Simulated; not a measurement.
Results of a calculation; reference values are marked as such.
Spin polarisation of the 5f11 shell in Es2+. Start: [Rn] 5f(up 5.5, down 5.5); electrons of 5f are moved from spin down to spin up, other shells keep equal spins. Code: a radial shooting solver on a logarithmic mesh with Libxc functionals. Model: non-relativistic Kohn-Sham, BLYP, spin-polarised, spherical densities, point nucleus.

moment (Bohr magnetons)  E - E(0) (eV)  e(5f up) (eV)  e(5f down) (eV)  6p down minus up (eV)
0                                0.000        -25.652          -25.652                  0.000
0.75                            -0.084        -25.873          -25.423                  0.205
1.5                             -0.338        -26.085          -25.184                  0.409
2.25                            -0.760        -26.288          -24.938                  0.614
3                               -1.350        -26.481          -24.682                  0.818

At moment 3 the spin-polarisation energy is -1.350 eV and the 5f exchange splitting 1.799 eV, that is 0.600 eV per Bohr magneton; E = -I m^2/4 would give I = 0.600 eV.

Cost: 5 timed runs behind this took 0.28 to 0.29 s of wall time each (median 0.29 s), on one thread (processor not recorded).
